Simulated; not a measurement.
The numbers below are computed, except where a source is named.
The potassium ion K2+, configuration [Ne] 3s2 3p4 4f1 (not the ground configuration). Code: a radial shooting solver on a logarithmic mesh with Libxc functionals. Model: scalar-relativistic Kohn-Sham, exchange-only B88, spin-unpolarised, spherical densities, point nucleus.

Radial electron density D(r) = 4 pi r^2 rho(r):

```
   r/bohr * D(r) (the largest magnitude, 22.8, reaches the edge; | marks zero)
  0.00535 |  *
 0.007078 |     *
 0.009441 |        *
  0.01249 |             *
  0.01653 |                    *
  0.02187 |                            *
  0.02917 |                                       *
  0.03859 |                                                *
  0.05106 |                                                    *
  0.06756 |                                                   *
  0.08939 |                                            *
   0.1192 |                                      *
   0.1578 |                                       *
   0.2087 |                                                *
   0.2762 |                                                      *
   0.3683 |                                            *
   0.4874 |                         *
   0.6449 |            *
   0.8532 |            *
    1.138 |             *
    1.506 |        *
    1.992 |  *
    2.636 |*
    3.516 *
    4.652 *
    6.155 *
    8.144 *
    10.86 *
    14.37 *
```

D(r) has 4 maxima, at r = 0.0553, 0.272, 1.05, 5.24 bohr, and minima at 0.131, 0.739, 3.38 bohr, inside which lie 2.16, 10.38, 16.08 electrons.

Timing: the run behind this took 0.12 s of wall time on one thread (processor not recorded).
